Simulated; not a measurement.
Results of a calculation; reference values are marked as such.
All-electron atom: Hs0.75+ in [Rn] 5f14 6d6.25 7s1 (fractional occupations, a model configuration). Level of theory: scalar-relativistic Kohn-Sham, r2SCAN, spin-unpolarised, spherical densities, finite nucleus; meta-GGA in the generalised Kohn-Sham scheme; Fermi nuclear charge, rms radius 5.97 fm (estimated from 0.836 A^(1/3) + 0.57 fm) (a radial shooting solver on a logarithmic mesh with Libxc functionals).

Unscreened Slater integrals over Kohn-Sham orbitals (cm^-1).

integral,value
"F0(6d,6d)",98835
"F2(6d,6d)",51427
"F4(6d,6d)",33950
"F0(6d,7s)",82448
"G2(6d,7s)",30623
"F0(6d,5f)",125850
"F2(6d,5f)",35504
"F4(6d,5f)",17396
"G1(6d,5f)",13058
"G3(6d,5f)",11217
"G5(6d,5f)",8891.7
"F0(6d,6p)",116670
"F2(6d,6p)",54806
"G1(6d,6p)",60080
"G3(6d,6p)",37565
"F0(7s,7s)",73959
"F0(7s,5f)",94686
"G3(7s,5f)",4056.2
"F0(7s,6p)",90360
"G1(7s,6p)",9971.3
"F0(5f,5f)",247810
"F2(5f,5f)",125510
"F4(5f,5f)",83265
"F6(5f,5f)",61701
"F0(5f,6p)",178230
"F2(5f,6p)",72615
"G2(5f,6p)",37516
"G4(5f,6p)",29292
"F0(6p,6p)",152230
"F2(6p,6p)",83249

Derived for the open shells (J is the average intra-shell exchange parameter used in DFT+U). 6d: Racah B = F2/49 - 5 F4/441 = 664.6 cm^-1, C = 35 F4/441 = 2694 cm^-1, C/B = 4.05, F4/F2 = 0.660, J = (F2 + F4)/14 = 6098 cm^-1.

The run behind this needed 0.16 s on one thread (processor not recorded).
